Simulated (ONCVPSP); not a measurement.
## cerium (Ce): what ONCVPSP 4.0.1 does with a changed input

Command:

```bash
oncvpsp.x < Ce.dat > Ce.out
```

Input:

```
# ATOM AND REFERENCE CONFIGURATION
# atsym  z   nc   nv     iexc    psfile
  Ce 58.00   11    3        4      upf
#
#   n    l    f
    1    0    2.00
    2    0    2.00
    2    1    6.00
    3    0    2.00
    3    1    6.00
    3    2   10.00
    4    0    2.00
    4    1    6.00
    4    2   10.00
    5    0    2.00
    5    1    6.00
    4    3    1.00
    5    2    1.00
    6    0    1.00
#
# PSEUDOPOTENTIAL AND OPTIMIZATION
# lmax
    3
#
#   l,   rc,      ep,       ncon, nbas, qcut
    0    3.70    0.00    3    6    1.60
    1    2.90    0.00    4    7    2.30
    2    2.60    0.00    5    9    4.20
    3    1.00    0.00    4    9   17.40
#
# LOCAL POTENTIAL
# lloc, lpopt,  rc(5),   dvloc0
    3    5    1.00    0.00
#
# VANDERBILT-KLEINMAN-BYLANDER PROJECTORs
# l, nproj, debl
    0    2    0.60
    1    1    0.80
    2    2    3.50
    3    0    1.90
#
# MODEL CORE CHARGE
# icmod, fcfact, rcfact
    0    0.00    0.00
#
# LOG DERIVATIVE ANALYSIS
# epsh1, epsh2, depsh
   -2.00    5.00    0.02
#
# OUTPUT GRID
# rlmax, drl
    6.00    0.01
#
# TEST CONFIGURATIONS
# ncnf
    4
# nvcnf
#   n    l    f
    3
    4    3    1.00
    5    2    1.00
    6    0    2.00
#
    3
    4    3    1.00
    5    2    1.00
    6    0    0.00
#
    3
    4    3    1.00
    5    2    0.00
    6    0    0.00
#
    3
    4    3    2.00
    5    2    1.00
    6    0    0.00
#
```

This is an input that runs to its end, with one change: ep of the empty channel l = 1 set to 0.00 Ha. The unchanged file is no sound one. Note: ghosts flagged at negative energy: s at -858.4 eV, s at -236.0 eV, p at -581.0 eV, p at -68.7 eV, d at -74.3 eV (a further GHOST(-) flag falls on a real empty level of the atom); GHOST(+) flagged for s at 13.6 eV. A true bound ghost makes a file unfit for plane-wave use.

Question: How does the run end?

Answer: The program stops during the generation: "optimize: ERROR ps0norm > uunorm, code will stop".

```
    Energy error per electron        Cutoff
         Ha          eV             Ha
         0.01000     0.27211        1.44
         0.00100     0.02721        3.19
         0.00010     0.00272        6.49
         0.00001     0.00027        9.04

   Wellstate for l =  1  n =  7
     eigenvalue =   0.0000
     asymptotic potential =   0.5000
     half-point radius = 14.8207

Calculating optimized projector #   1

 for l=   1

    Fraction of norm inside rc  0.054808
    Optimizing pswf for qcut=   2.30 a_B^-1,  ecut=   2.65 Ha

optimize: ERROR ps0norm > uunorm, code will stop
```

Timing: of two timed runs behind this (1 unconverged or failed), the shorter lasted 0.98 s of wall time and the longer 3.5 s, on one thread (processor not recorded).
